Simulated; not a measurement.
Calculated with an electronic-structure code (gas phase, PBE0-D4/def2-TZVP geometries, no zero-point term in ΔE). CCSD(T)/CBS adds triple-zeta CCSD(T) − MP2 to the extrapolated MP2 energy (def2 sets, frozen cores). This one scheme is used for every species. For Se outer-core shells are correlated without core-valence functions, which leaves a few kJ/mol of doubt a bond. Scalar relativity is left out up to krypton.

Reaction (formal exchange of groups at a C–F bond): `FC1[SiH2][Se]1` + BH₃ → `BC1[SiH2][Se]1` + H–F

`FC1[SiH2][Se]1`:

Cartesian coordinates in Å:
```
F -1.292 -0.523 1.395
C -0.465 0.321 0.718
Si 0.366 -0.253 -0.840
Se 1.495 0.038 1.062
H -0.746 1.354 0.902
H 0.068 -1.632 -1.280
H 0.575 0.695 -1.957
```

BH₃:

Cartesian coordinates in Å:
```
B 0.000 0.000 0.000
H 0.034 -0.989 0.667
H -0.626 0.014 -1.016
H 0.593 0.975 0.349
```

`BC1[SiH2][Se]1`:

Z-matrix (Å, degrees):
```
C
Si 1 1.883
Se 1 2.023 2 68.6
B 1 1.511 2 108.8 3 -116.5
H 1 1.087 2 112.4 3 105.3
H 2 1.478 1 115.8 3 -110.9
H 2 1.477 1 118.9 3 108.5
H 4 1.196 1 120.8 2 58.1
H 4 1.199 1 119.0 2 -117.1
```

H–F:

Cartesian coordinates in Å:
```
F 0.124 0.425 -0.126
H -0.124 -0.425 0.126
```

```tsv
species	CCSD(T)/CBS(def2) energy (Eh)
`FC1[SiH2][Se]1`	-2829.40873
BH₃	-26.55200
`BC1[SiH2][Se]1`	-2755.62483
H–F	-100.39570
```

Question: Work out ΔE.

Answer: ΔE = (-2755.62483) + (-100.39570) − (-2829.40873) − (-26.55200) = -0.05980 Eh = -157.0 kJ/mol.

Largest T1 diagnostic among the species: 0.012.

From PBE to PBE0 (25 % exact exchange), in def2-TZVPP and without D4, ΔE moves by −6.2 kJ/mol. In def2-TZVPP, CCSD(T) changes the Hartree–Fock value by −28.2 kJ/mol (the triples alone add −2.7 kJ/mol) and MP2 changes it by −42.4 kJ/mol.

Wall-clock times of runs on species here (2 to 9 atoms): PBE0-D4/def2-TZVPP single point (4 runs), 0.15 to 3.2 s each on 2 to 4 threads; PBE0-D4/def2-TZVP vibrational analysis (3 runs), 1.2 s to 1.7 min each on 2 threads; PBE0-D4/def2-TZVP relaxation (4 runs), 0.76 to 27 s each on 2 to 4 threads; CCSD(T)/def2-TZVPP single point (4 runs), 0.25 to 85 s each on 2 to 4 threads. They ran on AMD EPYC 7B13 or Arm Neoverse V1 (where recorded). Some hosts were shared, and the program was a development build.
